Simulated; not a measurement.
Reactions of `C[Se][SiH2]N`.

Computed with an electronic-structure code on PBE0-D4/def2-TZVP structures; ΔE is electronic, products minus reactants. CCSD(T)/CBS adds triple-zeta CCSD(T) − MP2 to the extrapolated MP2 energy (def2 sets, frozen cores). This one scheme is used for every species, atoms too. For atomizations the MP2-based limit and the directly extrapolated one differ by several kJ/mol either way, and by 10 to 25 for some Ge, Se and Sn compounds, so smaller differences from it don't rank the levels. DFT in def2-TZVPP. B3LYP here is the variant with VWN-RPA as its local correlation; programs differ in this. No spin–orbit coupling; open shells (•) take unrestricted orbitals. Spin–orbit coupling would lower the free atoms: a little for C, Si; clearly for Se. def2 core potentials past Kr. For As, Ge, Se, Sn outer-core shells are correlated without core-valence functions, so the limit isn't a true one: a few kJ/mol of doubt a bond, and 10 to 20 or more in all where bonds break to atoms. Scalar relativity is left out up to krypton. One conformer a species, not always the lowest.

| reaction | B3LYP-D4 (kJ/mol) | CCSD(T)/CBS(def2) (kJ/mol) |
| --- | --- | --- |
| `C[Se][SiH2]N` + H₂S → `C[Se][SiH2]S` + NH₃ | -11 | -13 |
| `C[Se][SiH2]N` + `[SiH3][SiH2][SnH3]` → `N[SiH2][SiH2][SiH3]` + `C[Se][SnH3]` | 28 | 30 |
| `C[Se][SiH2]N` + `F[CH2][GeH]([F])[SiH3]` → `N[SiH2][Se][SiH3]` + `[CH3][GeH]([F])[CH2]F` | -93 | -104 |
| `C[Se][SiH2]N` → C• + 7 H• + N• + Se• + Si• | 3682 | 3688 |
| `C[Se][SiH2]N` + SiH₄ → `N[SiH2][Se][SiH3]` + CH₄ | -118 | -122 |
| `C[Se][SiH2]N` → `[CH2]` (triplet) + `N[SiH2][SeH]` | 423 | 429 |
| `C[Se][SiH2]N` + `C[SiH2][AsH]O` → `N[SiH2][AsH]O` + `C[SiH2][Se]C` | 10 | 9 |

Largest T1 diagnostic: 0.014, for `[SiH3][SiH2][SnH3]`.

Wall-clock times of runs on species here (3 to 13 atoms): PBE0-D4/def2-TZVPP single point (17 runs), 0.25 to 6 s each; PBE0-D4/def2-TZVP vibrational analysis (11 runs), 1.7 s to 2.3 min each. They ran on 2 to 4 threads of various AMD EPYC and Arm Neoverse processors (where recorded). Some hosts were shared, so the times are rough. The program was a development build.
